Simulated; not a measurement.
Results of a calculation; reference values are marked as such.
In IV, configuration [Kr] 4d10 (the NIST ground configuration). Code: a radial shooting solver on a logarithmic mesh with Libxc functionals. Model: Dirac Kohn-Sham, B86b exchange with PBE correlation, spin-unpolarised, spherical densities, finite nucleus; Fermi nuclear charge, rms radius 4.6156 fm.

Spin-orbit splittings of the eigenvalues, e(l+1/2) - e(l-1/2), with zeta = 2 splitting/(2l+1) and mean radii in bohr:

shell  occ.  splitting (eV)  zeta (eV)  <r> j=l-1/2  <r> j=l+1/2
2p        6           210.9      140.6       0.1084       0.1137
3p        6           38.10      25.40       0.3394       0.3505
3d       10           7.805      3.122       0.3223       0.3258
4p        6           6.652      4.435       0.9002       0.9301
4d       10          0.8873     0.3549        1.142        1.156

The calculation behind this took 0.12 s of wall time on one thread (processor not recorded).
